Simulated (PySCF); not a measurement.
A side-by-side comparison of computed properties.

First species: C8H11P.
Geometry (GFN2-xTB, Å), atoms numbered from 1 in this order:
```xyz
20
C8H11P angstrom
C      2.5990   -2.0277    0.3506
C      2.3235   -1.1613   -0.4280
C      1.9626   -0.1105   -1.3504
P      0.8482    1.0575   -0.4622
C      1.7036    1.9462    0.7159
C     -0.8421    0.9740   -1.1812
C     -0.6905    0.2175   -0.0772
C     -1.4964   -0.5932    0.8588
C     -2.9899   -0.4976    0.5627
H      2.8571   -2.7856    1.0280
H      1.4432   -0.5137   -2.2245
H      2.8544    0.4392   -1.6662
H      1.0509    2.5932    1.2943
H      2.5332    2.4894    0.2718
H     -1.6326    1.2928   -1.8354
H     -1.1627   -1.6340    0.7942
H     -1.2849   -0.2555    1.8779
H     -3.3266    0.5335    0.6453
H     -3.5548   -1.1033    1.2672
H     -3.2005   -0.8503   -0.4444
```

Second species: C5H14N2Si2.
Structure used (GFN2-xTB), in Å, numbered top down from 1:
```
atom  x, y, z in Å
C1     3.945   -0.013   -0.848
C2     2.489   -0.305   -0.702
C3     1.795   -0.203    0.423
Si4   -0.036   -0.581    0.613
C5    -1.021    0.963    1.132
C6    -2.515    0.817    0.828
N7    -2.815    0.735   -0.584
Si8   -2.297   -0.656   -1.453
N9    -0.702   -1.080   -0.906
H10    4.101    0.758   -1.604
H11    4.477   -0.906   -1.176
H12    4.372    0.325    0.093
H13    1.991   -0.622   -1.610
H14    2.321    0.115    1.316
H15   -0.230   -1.632    1.636
H16   -0.900    1.144    2.201
H17   -0.650    1.852    0.618
H18   -3.070    1.663    1.252
H19   -2.891   -0.096    1.297
H20   -2.662    1.626   -1.032
H21   -3.244   -1.731   -1.134
H22   -2.234   -0.320   -2.874
H23   -0.229   -1.827   -1.384
```

Levels: PBE0/pcSseg-1 for HOMO energy, LUMO energy and HOMO–LUMO gap. Geometries: GFN2-xTB. Each species is one conformer at its optimised geometry, gas phase, non-relativistic unless stated. Electronic properties by PySCF.

Dipoles, sizes and rotational constants follow the conformer. The torsions of the flexible species, by atom-mapped SMILES:
- `[CH:1]#[C:2][CH2:3][P@@:4]1(=[CH2:5])[CH:6]=[C:7]1[CH2:8][CH3:9]`: C2–C3–P4–C5 70°, C6–C7–C8–C9 -5°

The conformers of `C/C=C/[Si@H]1CCN[SiH2]N1` aren't listed.

```
     property  column X  column Y
  HOMO energy  -6.73 eV  -5.30 eV
  LUMO energy   0.06 eV  -0.33 eV
HOMO–LUMO gap   6.79 eV   4.97 eV
```

(1) Which column belongs to which species?

(2) How does each property change from the first species to the second?

Answers

(1) Column X is the second species and column Y the first. The first has 20 atoms and 74 electrons, the second 23 and 86.

(2) HOMO energy -1.43 eV; LUMO energy +0.39 eV; HOMO–LUMO gap +1.82 eV.

Timing: of two timed runs behind this (PBE0/pcSseg-1 NMR shielding; inputs of 20 to 23 atoms), the shorter needed 43 s of wall time and the longer 68 s, on one thread of Arm Neoverse V2 or Intel Xeon 6975P-C. The hosts were shared with other jobs, which can slow a run.
